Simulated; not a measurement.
Q: These are the eigenvalues of the occupied orbitals of an atom or ion with whole-number occupations (hartree). Calculated with a radial shooting solver on a logarithmic mesh with Libxc functionals: scalar-relativistic Kohn-Sham, exchange-only LDA, spin-polarised, spherical densities, point nucleus.

| orbital | eigenvalue |
|---|---|
| 1s up | -3533.025 |
| 1s down | -3533.024 |
| 2s up | -648.6132 |
| 2s down | -648.5929 |
| 2p up | -553.1527 |
| 2p down | -553.1352 |
| 3s up | -165.5487 |
| 3s down | -165.5375 |
| 3p up | -138.4771 |
| 3p down | -138.4654 |
| 3d up | -112.1593 |
| 3d down | -112.1430 |
| 4s up | -46.25438 |
| 4s down | -46.23285 |
| 4p up | -37.37273 |
| 4p down | -37.35061 |
| 4d up | -27.50398 |
| 4d down | -27.47775 |
| 4f up | -16.69361 |
| 4f down | -16.66284 |
| 5s up | -16.00370 |
| 5s down | -15.87987 |
| 5p up | -13.25482 |
| 5p down | -13.11244 |
| 5d up | -10.04685 |

Which element is it, and in what charge state? The configuration may be excited. Open shells, if any, are filled with parallel spins first.

A: Z = 85, astatine, charge +14: At14+ in [Xe] 4f14 5d3. The list shows which subshells hold electrons but not how many an open one holds; the 1s level, -3533 hartree, gives Z - s = 84.1 by -(Z - s)^2/2, which with screening and relativity narrows Z to a few neighbours, and the depths of the outer levels then fix element, charge and occupations together.

The run behind this needed 0.31 s on one thread (processor not recorded).
